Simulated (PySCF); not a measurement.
## Converging HAt in the basis (MP2)

PySCF, RHF reference; singlet, unpaired electrons none; De to H + At without counterpoise correction. Frozen cores follow the default of each basis and core potential.

```csv
basis,relativity,functions,Re (Å),ωe (cm⁻¹),De (eV),frozen orbitals
cc-pVDZ/cc-pVDZ-PP,scalar-relativistic core potentials,28,1.692,2229,2.78,4
def2-SVP,scalar-relativistic core potentials,31,1.693,2214,2.75,4
def2-SVPD,scalar-relativistic core potentials,43,1.695,2207,2.83,4
cc-pVTZ/cc-pVTZ-PP,scalar-relativistic core potentials,53,1.686,2261,3.06,4
def2-TZVP,scalar-relativistic core potentials,56,1.687,2247,2.92,4
x2c-TZVPPall,spin-free X2C,97,1.680,2244,3.06,34
```

(1) How does each smaller set differ from the one with most functions, x2c-TZVPPall?

Correlated steps freeze the inner cores (4 to 34 orbitals); shallow outer-core shells are correlated. Correlated levels converge slowly with the basis: in double zeta they bind strong bonds too weakly, by up to about 1 eV, and carry superposition errors of some tenths. Spin–orbit coupling is left out, which matters for elements this heavy, above all for dissociation energies. Where the molecule has an RHF reference, its open-shell atoms are computed with UHF.

Answers

(1) cc-pVDZ/cc-pVDZ-PP: +1.2 pm, -0.7 % in ωe, -0.28 eV in De; def2-SVP: +1.3 pm, -1.3 % in ωe, -0.31 eV in De; def2-SVPD: +1.5 pm, -1.6 % in ωe, -0.23 eV in De; cc-pVTZ/cc-pVTZ-PP: +0.6 pm, +0.8 % in ωe, +0.00 eV in De; def2-TZVP: +0.7 pm, +0.1 % in ωe, -0.14 eV in De. All at MP2; the set with most functions is neither the basis-set limit nor always the best. The rows treat relativity differently, so the differences are not basis effects alone.
